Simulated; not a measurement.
Values are calculated unless marked as measured or tabulated.
Species: neutral copernicium. Configuration: [Rn] 5f14 6d10 7s2 (a chosen configuration; the ground configuration is not known).

Code: a radial shooting solver on a logarithmic mesh with Libxc functionals. Model: scalar-relativistic Kohn-Sham, LDA (Slater exchange, Perdew-Zunger correlation), spin-polarised, spherical densities, point nucleus.

Energy parts (Ry):
| part | energy |
|---|---|
| total | -94094.4219 |
| kinetic | 127011.5880 |
| electron-nucleus | -253236.6336 |
| Hartree | 33455.8587 |
| exchange-correlation | -1325.2351 |

Orbitals (lengths in bohr, moments of r in powers of bohr; r(max) is where P^2 peaks):
orbital,occ.,eigenvalue (Ry),<r>,<r^4>,r(max),<1/r>
1s,2,-14233.20,0.009719,6.065e-08,0.005193,192.4
2s,2,-2898.555,0.04091,7.389e-06,0.03403,45.19
2p,6,-2158.911,0.04157,9.224e-06,0.03186,31.37
3s,2,-775.7224,0.1070,0.0002648,0.09881,15.99
3p,6,-578.9231,0.1173,0.0004021,0.1080,12.27
3d,10,-463.2228,0.1083,0.0003248,0.08952,11.04
4s,2,-221.0382,0.2285,0.004959,0.2193,6.959
4p,6,-157.5647,0.2579,0.008234,0.2469,5.577
4d,10,-113.5781,0.2664,0.01002,0.2497,4.987
4f,14,-72.69917,0.2529,0.009112,0.2102,4.627
5s,2,-57.08049,0.4508,0.07158,0.4369,3.292
5p,6,-35.96098,0.5246,0.1341,0.5034,2.661
5d,10,-19.95212,0.5923,0.2309,0.5539,2.269
6s,2,-10.13890,0.9219,1.255,0.8669,1.490
5f,14,-5.33178,0.7099,0.5764,0.6131,1.828
6p,6,-4.51121,1.166,3.387,1.060,1.131
7s,2,-0.71519,2.437,72.55,2.056,0.5229
6d,10,-0.60703,1.755,24.45,1.392,0.7442
7p,0,-0.06934,4.565,1302,3.400,0.2789

The highest occupied level is 6d at -8.259 eV. Summed over all electrons, <r^2> = 77.94 bohr^2, which gives a Langevin (diamagnetic) susceptibility term of -61.7 x 10^-6 cm^3/mol.

Timing: the calculation behind this took 0.5 s of wall time on one thread (processor not recorded).
